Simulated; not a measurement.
Results of a calculation; reference values are marked as such.
Q: The uranium ion U28+, 64 electrons, occupied as [Kr] 4d10 4f14 5s2 5p2 (the NIST ground configuration). Code: a radial shooting solver on a logarithmic mesh with Libxc functionals. Model: scalar-relativistic Kohn-Sham, BLYP, spin-polarised, spherical densities, finite nucleus; open shells are filled with parallel spins first (spin-orbit coupling, left out, can overturn this in heavy ions); Fermi nuclear charge, rms radius 5.8571 fm. Some entries of the table are withheld. Estimate them.

| orbital | occ. | eigenvalue (eV) | <1/r> (bohr^-1) |
|---|---|---|---|
| 1s up | 1 | -116707.3 | 122.5 |
| 1s down | 1 | -116706.7 | 122.5 |
| 2s up | 1 | -22447.71 | 28.90 |
| 2s down | 1 | -22447.35 | 28.90 |
| 2p up | 3 | -18795.38 | 24.16 |
| 2p down | 3 | -18794.84 | 24.16 |
| 3s up | 1 | -6223.075 | 10.67 |
| 3s down | 1 | -6222.651 | 10.67 |
| 3p up | 3 | -5207.697 | 9.335 |
| 3p down | 3 | -5207.228 | 9.335 |
| 3d up | 5 | -4325.862 | 8.664 |
| 3d down | 5 | -4325.404 | 8.664 |
| 4s up | 1 | -2121.024 | 4.686 |
| 4s down | 1 | -2120.235 | 4.686 |
| 4p up | 3 | -1786.121 | 4.136 |
| 4p down | 3 | -1785.257 | 4.138 |
| 4d up | 5 | -1449.332 | 3.755 |
| 4d down | 5 | -1448.340 | 3.757 |
| 4f up | 7 | -1094.001 | 3.437 |
| 4f down | 7 | -1092.941 | 3.441 |
| 5s up | 1 | -976.3693 | 2.290 |
| 5s down | 1 | -971.3962 | 2.296 |
| 5p up | 2 | -856.4626 | 2.059 |
| 5p down | 0 | -851.1564 | 2.061 |
| 5d up | 0 | (1) | (2) |
| 5d down | 0 | (3) | (4) |
| 6s up | 0 | -568.9367 | 1.363 |
| 6s down | 0 | -567.9741 | 1.349 |

A: 
(1) 5d up eigenvalue (eV): -725.9993
(2) 5d up <1/r> (bohr^-1): 1.860
(3) 5d down eigenvalue (eV): -720.8394
(4) 5d down <1/r> (bohr^-1): 1.857

Run time: the run behind this took 0.28 s on one thread (processor not recorded).
